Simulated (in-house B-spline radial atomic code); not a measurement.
# B3LYP (VWN-RPA) excitations of Pa VI (Pa5+)

Method: B3LYP (VWN-RPA). Computed with an all-electron radial atomic-structure program (B-spline basis): linear response of the closed shell [Xe] 4f14 5d10 6s2 6p6 with the functional's adiabatic kernel; scalar-relativistic (spin-free one-electron X2C), finite nucleus, no spin-orbit coupling, no double excitations, S, P, D and F terms only; shells from n = 4 respond. Only terms of natural parity with L up to 3 were computed.

Spin-orbit coupling is strong here, so these LS terms don't match observed levels.

Command:
```bash
python run_td.py task.json out
```
Settings (radii: box in bohr, nucleus in fm):
```
Z                        91
electrons                86
configuration            [Xe] 4f14 5d10 6s2 6p6
hamiltonian              x2c
method                   b3lyp
box_radius               16.35
rms_radius               5.69952
intervals                70
```

Run time, properties included: 9 s on 1 thread of Arm Neoverse N1 (shared host).

The lowest states, in the order of their Tamm-Dancoff energies; the method's threshold (minus the highest occupied level) is 71.56 eV. Labels give the largest channel, * marks a mixed state, and oscillator strengths are full-response dipole values. Semilocal kernels can invert the small singlet-triplet splittings of Rydberg terms. Energies in eV:

```csv
state,full response,Tamm-Dancoff,oscillator strength
6p → 5f 3D,16.453,16.510,-
6p → 5f 1D,19.605,19.847,-
6p → 6d 3P,25.498,25.550,-
6p → 6d 3F,?,?,-
6p → 6d 1F,?,?,-
6p → 7s 3P,30.96,30.97,-
```

Problem. Where does 6p → 6d 1F lie?

Solution. At 27.376 eV in full response, 27.397 eV in Tamm-Dancoff.

Problem. Where does 6p → 6d 3F lie?

Solution. At 25.817 eV in full response, 25.893 eV in Tamm-Dancoff.

Problem. How large is the singlet-triplet splitting of 6p → 5f (D terms) in Tamm-Dancoff?

Solution. 3.34 eV, from the unrounded values.

Problem. What polarisabilities and dispersion coefficient does the method give?

Solution. Dipole 6.052 bohr³, quadrupole 20.63 bohr⁵, C6 39.36 hartree·bohr⁶ for two such species.
